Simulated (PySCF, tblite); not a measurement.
Isomers of C6H13NO2Si, one GFN2-xTB conformer each. Single-point energies are computed at PBE0/pcSseg-1 (PySCF, gas phase, no added dispersion term), electronic only.

Question: Rank them by PBE0/pcSseg-1 energy, lowest first (kJ/mol).
A. `[CH2:1]=[N:2][SiH2:3][C@H:4]([CH3:5])[CH2:6][C:7](=[O:8])[O:9][CH3:10]` with C1–N2–Si3–C4 -118°, N2–Si3–C4–C5 -155°, Si3–C4–C6–C7 -56°, C4–C6–C7–O8 96°, C6–C7–O9–C10 176°
B. `[CH3:1][C:2](=[O:3])[NH:4][SiH:5]1[CH2:6][CH2:7][O:8][CH2:9][CH2:10]1` with C1–C2–N4–Si5 -178°, C2–N4–Si5–C6 178°, N4–Si5–C6–C7 163°, Si5–C6–C7–O8 -58°, C6–C7–O8–C9 74°, C7–O8–C9–C10 -72°

Answer: B (0.0), A (151.6).

As drawn, the lower has an N–H bond and a C(=O)–N unit, which the higher lacks; the higher has a C=N bond and a C(=O)–O unit, which the lower lacks. GFN2-xTB itself gives, in the same order: 0.0, 109.2. Both levels put the same isomer lowest.

Which frontier levels, dipoles and rotational constants go with these structures?

| SMILES | HOMO (eV, PBE0/pcSseg-1) | LUMO (eV) | dipole (D) | A, B, C (MHz) |
| --- | --- | --- | --- | --- |
| CC(=O)N[SiH]1CCOCC1 | -7.20 | 0.41 | 3.29 | 2779, 625.1, 551.3 |
| C=N[SiH2][C@H](C)CC(=O)OC | -6.82 | -0.71 | 1.36 | 1407, 974.4, 683.2 |

What happens when harmonic zero-point energies from GFN2-xTB frequencies are added?

```
                   SMILES  ZPE (kJ/mol)  electronic (kJ/mol)  with ZPE (kJ/mol)
      CC(=O)N[SiH]1CCOCC1         488.5                  0.0                0.0
C=N[SiH2][C@H](C)CC(=O)OC         472.3                151.6              135.4
```

The zero-point energies span 16.2 kJ/mol. The order is unchanged.

Wall time of the runs with 23 atoms in the input: PBE0/pcSseg-1 NMR shielding in PySCF (2 runs), 65 to 73 s each. They ran on one thread of Arm Neoverse V2. The times give a sense of scale. The hosts were shared, so the times are rough.
